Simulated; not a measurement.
The numbers below are computed, except where a source is named.
Ti IV, 19 electrons, occupied as [Ar] 3d1. Level of theory: Dirac Kohn-Sham, LDA (Slater exchange, Perdew-Wang correlation), spin-unpolarised, spherical densities, finite nucleus; open shells are shared between the two j in proportion to 2j + 1; Fermi nuclear charge, rms radius 3.5921 fm (a radial shooting solver on a logarithmic mesh with Libxc functionals).

Normalised radial functions P(r) = r R(r) (large component), r in bohr:

| r | 2p3/2 | 3d3/2 | 3d5/2 |
|---|---|---|---|
| 0.006029 | 0.0113 | 0.0000 | 0.0000 |
| 0.006798 | 0.0143 | 0.0000 | 0.0000 |
| 0.007665 | 0.0180 | 0.0000 | 0.0000 |
| 0.008642 | 0.0226 | 0.0000 | 0.0000 |
| 0.009744 | 0.0283 | 0.0001 | 0.0001 |
| 0.01099 | 0.0355 | 0.0001 | 0.0001 |
| 0.01239 | 0.0444 | 0.0001 | 0.0001 |
| 0.01397 | 0.0555 | 0.0002 | 0.0002 |
| 0.01575 | 0.0691 | 0.0003 | 0.0003 |
| 0.01775 | 0.0859 | 0.0004 | 0.0004 |
| 0.02002 | 0.1065 | 0.0005 | 0.0005 |
| 0.02275 | 0.1335 | 0.0008 | 0.0007 |
| 0.02565 | 0.1644 | 0.0011 | 0.0010 |
| 0.02892 | 0.2017 | 0.0015 | 0.0014 |
| 0.03261 | 0.2464 | 0.0021 | 0.0020 |
| 0.03677 | 0.2996 | 0.0029 | 0.0028 |
| 0.04146 | 0.3623 | 0.0040 | 0.0039 |
| 0.04674 | 0.4356 | 0.0055 | 0.0053 |
| 0.0527 | 0.5202 | 0.0075 | 0.0074 |
| 0.05942 | 0.6166 | 0.0103 | 0.0101 |
| 0.067 | 0.7249 | 0.0140 | 0.0137 |
| 0.07554 | 0.8445 | 0.0189 | 0.0186 |
| 0.08517 | 0.9737 | 0.0255 | 0.0251 |
| 0.09603 | 1.1102 | 0.0341 | 0.0336 |
| 0.1091 | 1.2593 | 0.0461 | 0.0456 |
| 0.1231 | 1.3970 | 0.0607 | 0.0601 |
| 0.1387 | 1.5260 | 0.0792 | 0.0785 |
| 0.1564 | 1.6385 | 0.1025 | 0.1016 |
| 0.1764 | 1.7265 | 0.1312 | 0.1303 |
| 0.1989 | 1.7817 | 0.1663 | 0.1651 |
| 0.2242 | 1.7969 | 0.2082 | 0.2069 |
| 0.2528 | 1.7670 | 0.2574 | 0.2560 |
| 0.285 | 1.6898 | 0.3141 | 0.3125 |
| 0.3214 | 1.5672 | 0.3778 | 0.3761 |
| 0.3624 | 1.4049 | 0.4474 | 0.4456 |
| 0.4086 | 1.2130 | 0.5213 | 0.5194 |
| 0.4606 | 1.0047 | 0.5968 | 0.5949 |
| 0.5236 | 0.7811 | 0.6754 | 0.6735 |
| 0.5903 | 0.5853 | 0.7431 | 0.7414 |
| 0.6656 | 0.4144 | 0.8006 | 0.7991 |
| 0.7504 | 0.2755 | 0.8436 | 0.8424 |
| 0.8461 | 0.1707 | 0.8683 | 0.8674 |
| 0.954 | 0.0979 | 0.8721 | 0.8715 |
| 1.076 | 0.0515 | 0.8539 | 0.8536 |
| 1.213 | 0.0246 | 0.8140 | 0.8142 |
| 1.367 | 0.0106 | 0.7544 | 0.7549 |
| 1.542 | 0.0040 | 0.6780 | 0.6788 |
| 1.738 | 0.0013 | 0.5890 | 0.5900 |
| 1.96 | 0.0004 | 0.4925 | 0.4936 |
| 2.228 | 0.0001 | 0.3879 | 0.3890 |
| 2.511 | 0.0000 | 0.2948 | 0.2958 |
| 2.832 | 0.0000 | 0.2118 | 0.2126 |
| 3.193 | 0.0000 | 0.1428 | 0.1435 |
| 3.6 | 0.0000 | 0.0896 | 0.0902 |
| 4.059 | 0.0000 | 0.0519 | 0.0522 |
| 4.576 | 0.0000 | 0.0274 | 0.0276 |

2p3/2: eigenvalue -475.99 eV, 0 radial nodes, <r> = 0.291 bohr, 90 % of the charge inside 0.479 bohr. 3d3/2: eigenvalue -34.977 eV, 0 radial nodes, <r> = 1.26 bohr, 90 % of the charge inside 2.07 bohr. 3d5/2: eigenvalue -34.913 eV, 0 radial nodes, <r> = 1.26 bohr, 90 % of the charge inside 2.08 bohr.

The calculation behind this needed 0.08 s on one thread of Intel Xeon Platinum 8488C. The host was shared, so the time is rough.
